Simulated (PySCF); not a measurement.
## NMR parameters of In(THF)H3

In(THF)H3, C4H11InO, point group C1.

Geometry (Å), atoms numbered from 1 in this order:
```xyz
17

In    0.2768    0.4093   -2.5372
O     0.5209    0.7511   -0.1979
C     1.2151   -0.2521    0.5387
C     0.1276   -1.1493    1.1395
C    -1.1511   -0.2907    1.0569
C    -0.6454    1.0596    0.5590
H     1.8147    0.2427    1.3229
H     1.8999   -0.7637   -0.1511
H     0.0140   -2.0738    0.5571
H     0.3776   -1.4354    2.1709
H    -1.8553   -0.7206    0.3306
H    -1.6733   -0.2025    2.0197
H    -1.3401    1.6007   -0.0970
H    -0.3575    1.7228    1.3947
H     1.9715    0.4562   -2.9169
H    -0.7398    1.7992   -2.7816
H    -0.4840   -1.1541   -2.3479
```

GIAO calculations in PySCF 2.14.0 with density-fitted response routines on the PBE0-D3(BJ)/def2-SVP structure: isolated species, scalar relativity only through the core potential, equivalent atoms averaged; basis pcSseg-1 (def2-TZVP on In).

Problem. Give the isotropic shieldings (ppm) with KT2, PBE0.

Solution. 
```csv
atoms,environment,KT2,PBE0
O2,"oxygen bonded to 2 C, In",256.8,271.5
C3/C6,"carbon bonded to C, O, 2 H",109.8,112.4
C4/C5,"carbon bonded to 2 C, 2 H",157.3,159.3
H15/H16/H17,hydrogen on a In bonded to O,25.53,25.92
H7/H8/H13/H14,"hydrogen on a carbon bonded to C, O",27.39,27.58
H9/H10/H11/H12,hydrogen on a carbon bonded to 2 C,29.29,29.41
HOMO–LUMO gap (eV),–,5.03,7.04
```

Problem. And the chemical shifts, against references computed in the same way?

Solution. 
```csv
atoms,"nucleus, reference",KT2,PBE0
O2,"$^{17}$O, H2O",73.8,63.0
C3/C6,"$^{13}$C, TMS",73.4,72.0
C4/C5,"$^{13}$C, TMS",25.9,25.1
H15/H16/H17,"$^{1}$H, TMS",5.65,5.35
H7/H8/H13/H14,"$^{1}$H, TMS",3.79,3.68
H9/H10/H11/H12,"$^{1}$H, TMS",1.89,1.86
```

Problem. Which part of the shielding of O2 depends on the functional?

Solution. Diamagnetic: KT2 396, PBE0 398 ppm; paramagnetic: KT2 -140, PBE0 -126 ppm. The diamagnetic part, set mainly by inner electrons, hardly moves; the paramagnetic part goes with low-lying magnetically allowed excitations and carries the spread.

In is described by an effective core potential, so it has no shielding of its own here; spin–orbit effects on the atoms bonded to it, which can be large, are absent, and the values of these neighbours are rough. Experimental scales use liquid or dissolved standards, which lie at an offset from isolated H2O (liquid H2O: subtract about 36 ppm).

Wall times with 17 atoms in the input: PBE0/pcSseg-1 In:def2-TZVP NMR shielding, 33 s; KT2/pcSseg-1 In:def2-TZVP NMR shielding, 40 s. They ran on one thread of Arm Neoverse V1. This isn't a like-for-like benchmark. The hosts were shared with other jobs, which can slow a run.
